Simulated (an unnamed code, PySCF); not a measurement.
Process, species as SMILES: [SiH3]CC[SiH3] -> 2 [CH2][SiH3] (the C-C bond at the site shown breaks; other sites are not compared here)
Each molecule is optimised on its own at B3LYP-D3(BJ)/def2-TZVP (unnamed code), one conformer each, not searched for the lowest. Frequencies are from the unnamed code or PySCF.

Wanted: bond dissociation energy (enthalpy at 298 K, with B3LYP-D3(BJ) rigid-rotor harmonic-oscillator terms), in kJ/mol. Correlated levels leave the core frozen unless marked. UHF or UKS for open shells. Spin-orbit coupling is left out. Non-relativistic. CBS marks a two-point X^-3 extrapolation of the correlation energy; Hartree-Fock from the larger set. The bracket is a focal-point correction in the basis named.

```tsv
level	program	bond dissociation energy (kJ/mol)
PBE0/def2-TZVPD	unnamed code	331.4
PBE0/def2-QZVPP	unnamed code	___
PBE-QIDH/def2-TZVPD	unnamed code	346.4
RI-MP2/CBS(cc-pV(T+d)Z,cc-pV(Q+d)Z)+[CCSD(T)-MP2]/cc-pV(T+d)Z	unnamed code	___
```

Complete the blanks.


- PBE0/def2-QZVPP, bond dissociation energy (kJ/mol): 330.6
- RI-MP2/CBS(cc-pV(T+d)Z,cc-pV(Q+d)Z)+[CCSD(T)-MP2]/cc-pV(T+d)Z, bond dissociation energy (kJ/mol): 349.7
